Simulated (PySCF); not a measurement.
AlH₆O₃P, neutral, multiplicity 1.

```xyz
11

Al     0.0000     0.0000     0.7012
O      1.6435    -0.4515     0.9236
H      1.8727    -1.3088     1.2855
O     -1.2128    -1.1976     0.9236
H     -2.0698    -0.9674     1.2855
O     -0.4308     1.6491     0.9236
H      0.1971     2.2762     1.2855
P      0.0000     0.0000    -1.8375
H      0.2296    -1.2180    -2.5254
H      0.9400     0.8078    -2.5254
H     -1.1696     0.4102    -2.5254
```
Charge 0, spin multiplicity 1.

The structure is a stationary point at PBE0-D3(BJ)/def2-SVP. The structure was generated by enumeration; whether it is a known compound was not checked. The values are those of a single conformer.

The numbers are results of B3LYP/pcSseg-1 (PySCF), not measurements. Non-relativistic, no solvent.

**Question.** Give the absolute GIAO shielding of each atom: isotropic value and principal components (ppm). (An estimate is asked for; the answer gives what the named calculation found.)

**Answer.** 
```tsv
atom	σ(iso)	σ11	σ22	σ33	span
Al1	475.6	408.8	509.0	509.0	100.2
O2	306.9	277.2	296.5	347.0	69.8
H3	30.5	23.0	24.2	44.2	21.2
O4	306.9	277.2	296.5	347.0	69.8
H5	30.5	23.0	24.2	44.2	21.2
O6	306.9	277.2	296.5	347.0	69.8
H7	30.5	23.0	24.2	44.2	21.2
P8	517.1	500.9	525.2	525.2	24.3
H9	28.4	24.7	25.1	35.4	10.7
H10	28.4	24.7	25.1	35.4	10.7
H11	28.4	24.7	25.1	35.4	10.7
```
